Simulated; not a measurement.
Reaction (ligand exchange at the Si–C bond): `Cl[SiH2]/C=C\[Si](Cl)(Cl)Cl` + `N=CO` → `O/C=N/[SiH2]Cl` + `C=C[Si](Cl)(Cl)Cl`

Computed with an electronic-structure code on PBE0-D4/def2-TZVP structures; ΔE is electronic, products minus reactants. CCSD(T)/CBS adds triple-zeta CCSD(T) − MP2 to the extrapolated MP2 energy (def2 sets, frozen cores). This one scheme is used for every species. Double bonds are as drawn, so ΔE can hold a change between cis and trans. DFT in def2-TZVPP. Each species was taken in one conformer, which may not be the lowest.

(1) Is it downhill or uphill in electronic energy at CCSD(T)/CBS, and by how much? (An estimate is asked.)

(2) What do these levels give: PBE-D4, PBE0-D4, ωB97X-V, ωB97M-V, r2SCAN, SCS-MP2/def2-TZVPP? (Best estimate.)

Largest T1 diagnostic among the species: 0.014.

Answers

(1) Computed: Downhill: ΔE = -17.7 kcal/mol.

(2) The program gave: PBE-D4 -16.1, PBE0-D4 -16.9, ωB97X-V -18.1, ωB97M-V -18.0, r2SCAN -19.0, SCS-MP2/def2-TZVPP -18.6 kcal/mol.

The D4 term adds +2.6 kcal/mol with B3LYP and +1.6 kcal/mol with PBE0; it sums over pairs of atoms, weighted by their polarisabilities, and B3LYP, whose exchange is more repulsive, gets the larger term. From PBE to PBE0 (25 % exact exchange), in def2-TZVPP and without D4, ΔE moves by −0.7 kcal/mol.

B3LYP here is the variant with VWN-RPA as its local correlation; programs differ in this.

Wall-clock times of runs on species here (6 to 12 atoms): PBE-D4/def2-TZVPP single point (4 runs), 0.9 to 2.6 s each on 2 to 4 threads, plus one NVIDIA H100 GPU for one of the runs; PBE0-D4/def2-TZVP vibrational analysis (2 runs), 23 s to 2.8 min each on 2 to 4 threads. They ran on Arm Neoverse V2 or Intel Xeon Platinum 8375C (where recorded). Some hosts and some GPUs were shared, so the times are rough. The program was a development build.
